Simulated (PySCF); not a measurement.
Cl3Sc, singlet, at a GFN2-xTB geometry (such geometries of metal compounds can be far from the true shape), atoms displaced at random by about 0.02 Å a coordinate.

PySCF was given this input:
```python
from pyscf import gto, scf, dft
from pyscf.geomopt import geometric_solver

mol = gto.Mole()
mol.atom = '''
    Sc    0.11916845    0.32495774    0.21650113
    Cl    2.02598564   -0.46084038   -0.68988892
    Cl   -0.74994307   -1.05431977    1.77763689
    Cl   -1.34792538    1.07640788   -1.32585743
'''
mol.basis = 'sto-3g'
mol.verbose = 3
mol.build()

def method(m):
    mf = dft.RKS(m)
    mf.xc = 'b3lyp'
    return mf

conv, mol_eq = geometric_solver.kernel(method(mol), maxsteps=100)
print('optimisation converged:', conv)
print(mol_eq.tostring(format='xyz'))
mf = method(mol_eq)
mf.kernel()
```

**Question.** Give the number of basis functions at the level B3LYP/STO-3G in PySCF.

**Answer.** 45

**Question.** Predict the nuclear repulsion energy from B3LYP/STO-3G.

**Answer.** 359.3703 Eh

**Question.** Give the Mulliken (on the basis functions themselves) charges in atom order at the level B3LYP/STO-3G.

**Answer.** Sc1 0.57, Cl2 -0.19, Cl3 -0.19, Cl4 -0.19

**Question.** Give the HOMO energy at the level B3LYP/STO-3G.

**Answer.** -7.42 eV

**Question.** Predict the dipole moment from B3LYP/STO-3G.

**Answer.** Zero by symmetry, as the optimised molecule is planar with three equal bonds. The run prints 0.02 D, left over from the optimisation's finite tolerance.

**Question.** Roughly what does it cost on one core?

**Answer.** about 80 core-seconds (a rough figure).
